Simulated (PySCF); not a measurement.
**Hs⁹⁹⁺ (hassium, charge +99) across methods**

[He] 2s2 2p5, 2P determinant. Computed with PySCF 2.14 in an even-tempered Gaussian basis (17 s from 99 bohr⁻², ratio 2.2; 10 p from 130 bohr⁻², ratio 2.2; 5 d from 490 bohr⁻², ratio 2.4; 5 f from 730 bohr⁻², ratio 2.4; 4 g from 1100 bohr⁻², ratio 2.4), with the non-relativistic Hamiltonian (point nucleus).

```csv
method,E (hartree),mean ε 2s β (eV),mean ε 2p α (eV),mean ε 2p β (eV),Σ⟨r²⟩ (bohr²),⟨S²⟩
BLYP,-21110.68,-35694.4,-35253.9,-35213.7,0.02204,0.750
r2SCAN,-21111.00,-35721.4,-35282.3,-35239.2,0.02204,0.750
LDA,-21097.88,-35678.7,-35242.2,-35197.9,0.02205,0.750
BHandHLYP,-21110.89,-35813.1,-35374.9,-35330.0,0.02204,0.750
PBE,-21109.47,-35692.8,-35251.8,-35211.3,0.02204,0.750
UHF,-21110.66594,-35930.2,-35494.4,-35444.7,0.02203,0.750
PBE0,-21109.86,-35752.6,-35312.8,-35270.1,0.02204,0.750
```

A non-relativistic calculation at this Z misses sizeable relativistic shifts. Spin-orbit coupling, absent here, splits the open shell strongly.
